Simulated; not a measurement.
C₁₂H₁₄In₂ (relaxed from a model of (H2In-mu-Ph)2, whose bonding it doesn't keep). The state is a triplet with charge 0. Geometry PBE-D4/def2-SVP, that of the neutral singlet; atoms count from 1.

Cartesian coordinates in Å:
```
In 0.602 0.936 -1.465
H 1.828 0.246 -2.494
H -0.707 1.986 -1.905
C 1.241 1.052 0.671
C 0.378 1.623 1.644
C 0.818 1.880 2.950
C 2.135 1.560 3.322
C 3.010 0.990 2.386
C 2.567 0.742 1.074
In 0.568 -1.576 0.757
H -0.067 -1.563 2.372
H 2.011 -2.355 0.170
C -0.931 -1.222 -0.858
C -2.185 -0.631 -0.551
C -3.215 -0.565 -1.500
C -3.011 -1.080 -2.792
C -1.781 -1.664 -3.129
C -0.755 -1.737 -2.170
H -0.661 1.873 1.371
H 0.132 2.328 3.685
H 2.480 1.755 4.350
H 4.043 0.737 2.675
H 3.270 0.302 0.347
H -2.360 -0.215 0.456
H -4.180 -0.106 -1.236
H -3.816 -1.022 -3.541
H -1.618 -2.067 -4.141
H 0.203 -2.207 -2.447
```

In the def2 sets In takes a core potential; there is no spin–orbit coupling. At PBE0-D4/def2-SVP a singlet of charge 0 lies 3.96 eV below the triplet at the same geometry.

(1) Estimate the Mulliken populations from the PBE0/def2-SVP orbitals of the program.

(2) Where does the spin sit?

(3) And the Mayer bond orders between bonded heavy atoms (over 0.3)?

Results:

(1) 
```csv
atom,charge (e),spin (α − β)
In1,0.39,0.01
H2,-0.11,-0.01
H3,-0.09,0.01
C4,-0.34,0.48
C5,0.01,0.73
C6,0.00,-0.31
C7,-0.05,0.60
C8,0.02,0.66
C9,-0.01,-0.25
In10,0.37,0.09
H11,-0.09,0.01
H12,-0.11,0.00
C13,-0.34,0.03
C14,0.00,0.02
C15,-0.01,-0.01
C16,-0.02,0.02
C17,-0.01,-0.01
C18,-0.02,0.02
H19,0.04,-0.04
H20,0.03,0.01
H21,0.04,-0.03
H22,0.04,-0.03
H23,0.06,0.01
H24,0.04,0.00
H25,0.03,0.00
H26,0.04,0.00
H27,0.03,0.00
H28,0.05,0.00
```
Mulliken values and Mayer orders depend strongly on the basis.

(2) Summed by element: In 0.10, H -0.07, C 1.98, of 2 unpaired in all. Largest on single atoms: C5 0.73, C8 0.66, C7 0.60.

(3) In1–C4 0.79 (2.23 Å); C4–C5 0.95 (1.42 Å); C4–C9 1.35 (1.42 Å); C5–C6 1.32 (1.40 Å); C6–C7 1.46 (1.41 Å); C7–C8 0.95 (1.40 Å); C8–C9 1.36 (1.41 Å); In10–C13 0.76 (2.23 Å); C13–C14 1.34 (1.42 Å); C13–C18 1.32 (1.42 Å); C14–C15 1.41 (1.40 Å); C15–C16 1.38 (1.41 Å); C16–C17 1.39 (1.40 Å); C17–C18 1.38 (1.41 Å).
